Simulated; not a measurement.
An input meant for PtO₂ (charge 0, singlet; atoms displaced at random, 0.15 Å in each coordinate).

```yaml
crystal:
  periodic: [false, false, false]
  atoms:
    - {symbol: Pt, position_ang: [-0.020188, -0.004821, 0.064506]}
    - {symbol: O, position_ang: [-0.928773, 0.134496, -0.282618]}
    - {symbol: O, position_ang: [0.856082, -0.212755, 0.191940]}
basis:
  gaussian: {orbitals: def2-SVP, fitting: {mean_field: cc-pVTZ-jkfit}}
hamiltonian: {xc: {name: B2PLYP}}
scf: {omitted_lower_state_checks: [starts]}
output: {forces: true}
```

```sh
$ dft run in.yaml --threads 4 --pin off --events-out ev --progress --plain --max-ram 3916MiB
```

(1) Predict how the program answers.

Results:

(1) The program refused the input.
```
Functional definition: B2PLYP
Error: [file] the basis set cc-pVTZ-JKFIT has no functions for Pt
```

Time and hardware: the run behind this (3 atoms in its input) lasted 0.1 s of wall time on 4 threads of Arm Neoverse V1. The host was shared, and the program was a development build.
